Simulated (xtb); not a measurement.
xtb input (GFN1-xTB):

```bash
xtb mol.xyz --gfn 1 --sp --chrg -1 --uhf 1
```
mol.xyz:
```
3

Ti    -0.14204594    -0.27513612    -0.22781313
O      1.25804129     0.57469520    -0.58656583
O     -0.86741496     0.18192914     1.21305193
```

Output:

```
-----------------------------------------------------------
     |                   =====================                   |
     |                           x T B                           |
     |                   =====================                   |
     |                         S. Grimme                         |
     |          Mulliken Center for Theoretical Chemistry        |
     |                    University of Bonn                     |
      -----------------------------------------------------------

   xtb is free software: you can redistribute it and/or modify it under
   the terms of the GNU Lesser General Public License as published by
   the Free Software Foundation, either version 3 of the License, or
   (at your option) any later version.

   xtb is distributed in the hope that it will be useful,
   but WITHOUT ANY WARRANTY; without even the implied warranty of
   MERCHANTABILITY or FITNESS FOR A PARTICULAR PURPOSE.  See the
   GNU Lesser General Public License for more details.

   Cite this work as:
   * C. Bannwarth, E. Caldeweyher, S. Ehlert, A. Hansen, P. Pracht,
     J. Seibert, S. Spicher, S. Grimme, WIREs Comput. Mol. Sci., 2020, 11,
     e01493. DOI: 10.1002/wcms.1493

   for GFN2-xTB:
   * C. Bannwarth, S. Ehlert and S. Grimme., J. Chem. Theory Comput., 2019,
     15, 1652-1671. DOI: 10.1021/acs.jctc.8b01176
   for GFN1-xTB:
   * S. Grimme, C. Bannwarth, P. Shushkov, J. Chem. Theory Comput., 2017,
     13, 1989-2009. DOI: 10.1021/acs.jctc.7b00118
   for GFN0-xTB:
   * P. Pracht, E. Caldeweyher, S. Ehlert, S. Grimme, ChemRxiv, 2019, preprint.
     DOI: 10.26434/chemrxiv.8326202.v1
   for GFN-FF:
   * S. Spicher and S. Grimme, Angew. Chem. Int. Ed., 2020, 59, 15665-15673.
     DOI: 10.1002/anie.202004239

   for ALPB and GBSA implicit solvation:
   * S. Ehlert, M. Stahn, S. Spicher, S. Grimme, J. Chem. Theory Comput.,
     2021, 17, 4250-4261. DOI: 10.1021/acs.jctc.1c00471

   for ddCOSMO and CPCM-X implicit solvation:
   * M. Stahn, S. Ehlert, S. Grimme, J. Phys. Chem. A,
     2023, XX, XXXX-XXXX. DOI: 10.1021/acs.jpca.3c04382

   for DFT-D4:
   * E. Caldeweyher, C. Bannwarth and S. Grimme, J. Chem. Phys., 2017,
     147, 034112. DOI: 10.1063/1.4993215
   * E. Caldeweyher, S. Ehlert, A. Hansen, H. Neugebauer, S. Spicher,
     C. Bannwarth and S. Grimme, J. Chem. Phys., 2019, 150, 154122.
     DOI: 10.1063/1.5090222
   * E. Caldeweyher, J.-M. Mewes, S. Ehlert and S. Grimme, Phys. Chem. Chem. Phys.
     2020, 22, 8499-8512. DOI: 10.1039/D0CP00502A

   for sTDA-xTB:
   * S. Grimme and C. Bannwarth, J. Chem. Phys., 2016, 145, 054103.
     DOI: 10.1063/1.4959605

   in the mass-spec context:
   * V. Asgeirsson, C. Bauer and S. Grimme, Chem. Sci., 2017, 8, 4879.
[...]
   *** convergence criteria satisfied after 33 iterations ***

         #    Occupation            Energy/Eh            Energy/eV
      -------------------------------------------------------------
         1        2.0000           -0.5314669             -14.4620
       ...           ...                  ...                  ...
         3        2.0000           -0.2676563              -7.2833
         4        2.0000           -0.2407647              -6.5515
         5        2.0000           -0.2387642              -6.4971
         6        2.0000           -0.2267150              -6.1692
         7        2.0000           -0.2253910              -6.1332
         8        2.0000           -0.2152857              -5.8582
         9        1.0000           -0.1244570              -3.3866 (HOMO)
        10        0.0000           -0.1004206              -2.7326 (LUMO)
        11                         -0.0911497              -2.4803
        12                         -0.0715679              -1.9475
        13                         -0.0305739              -0.8320
        14                          0.0618512               1.6831
       ...                                ...                  ...
        17                          0.5509331              14.9917
      -------------------------------------------------------------
                  HL-Gap            0.0240365 Eh            0.6541 eV
             Fermi-level           -0.1411551 Eh           -3.8410 eV

 SCC (total)                   0 d,  0 h,  0 min,  0.007 sec
 SCC setup                      ...        0 min,  0.000 sec (  1.923%)
 Dispersion                     ...        0 min,  0.000 sec (  0.669%)
 classical contributions        ...        0 min,  0.000 sec (  0.506%)
 integral evaluation            ...        0 min,  0.001 sec ( 14.698%)
 iterations                     ...        0 min,  0.005 sec ( 63.258%)
 molecular gradient             ...        0 min,  0.001 sec ( 16.430%)
 printout                       ...        0 min,  0.000 sec (  2.180%)

         :::::::::::::::::::::::::::::::::::::::::::::::::::::
         ::                     SUMMARY                     ::
         :::::::::::::::::::::::::::::::::::::::::::::::::::::
         :: total energy             -10.883257033676 Eh    ::
         :: gradient norm              0.061415917309 Eh/a0 ::
         :: HOMO-LUMO gap              0.654065618518 eV    ::
         ::.................................................::
         :: SCC energy               -10.921689459397 Eh    ::
         :: -> electrostatic           0.302192085395 Eh    ::
         :: repulsion energy           0.038897628280 Eh    ::
         :: dispersion energy         -0.000465202559 Eh    ::
         :: halogen bond corr.         0.000000000000 Eh    ::
         :: add. restraining           0.000000000000 Eh    ::
         :: total charge              -1.000000000185 e     ::
Note: The following floating-point exceptions are signalling: IEEE_UNDERFLOW_FLAG IEEE_DENORMAL
normal termination of xtb
         :::::::::::::::::::::::::::::::::::::::::::::::::::::

           -------------------------------------------------
          |                Property Printout                |
           -------------------------------------------------

    * Orbital Energies and Occupations

         #    Occupation            Energy/Eh            Energy/eV
      -------------------------------------------------------------
         1        2.0000           -0.5314669             -14.4620
         2        2.0000           -0.4557399             -12.4013
         3        2.0000           -0.2676563              -7.2833
         4        2.0000           -0.2407647              -6.5515
         5        2.0000           -0.2387642              -6.4971
         6        2.0000           -0.2267150              -6.1692
         7        2.0000           -0.2253910              -6.1332
         8        2.0000           -0.2152857              -5.8582
         9        1.0000           -0.1244570              -3.3866 (HOMO)
        10        0.0000           -0.1004206              -2.7326 (LUMO)
        11                         -0.0911497              -2.4803
        12                         -0.0715679              -1.9475
        13                         -0.0305739              -0.8320
        14                          0.0618512               1.6831
        15                          0.1028165               2.7978
        16                          0.4594188              12.5014
        17                          0.5509331              14.9917
      -------------------------------------------------------------
                  HL-Gap            0.0240365 Eh            0.6541 eV
             Fermi-level           -0.1411551 Eh           -3.8410 eV

  Mulliken/CM5 charges         n(s)   n(p)   n(d)
     1Ti    0.39091  0.87126   0.978  0.813  1.818
     2O    -0.69545 -0.93563   1.640  5.056  0.000
     3O    -0.69545 -0.93563   1.640  5.056  0.000

Wiberg/Mayer (AO) data.
largest (>0.10) Wiberg bond orders for each atom

 ---------------------------------------------------------------------------
     #   Z sym  total        # sym  WBO       # sym  WBO       # sym  WBO
 ---------------------------------------------------------------------------
     1  22 Ti   3.958 --     3 O    1.979     2 O    1.979
     2   8 O    2.098 --     1 Ti   1.979     3 O    0.119
     3   8 O    2.098 --     1 Ti   1.979     2 O    0.119
 ---------------------------------------------------------------------------

Topologies differ in total number of bonds
Writing topology from bond orders to xtbtopo.mol

 dipole moment from electron density (au)
     X       Y       Z
  -1.0759  -2.0839  -1.7255  total (Debye):    7.401

           -------------------------------------------------
          | TOTAL ENERGY              -10.883257033676 Eh   |
          | GRADIENT NORM               0.061415917309 Eh/α |
          | HOMO-LUMO GAP               0.654065618518 eV   |
           -------------------------------------------------

------------------------------------------------------------------------
------------------------------------------------------------------------
 total:
 SCF:
```
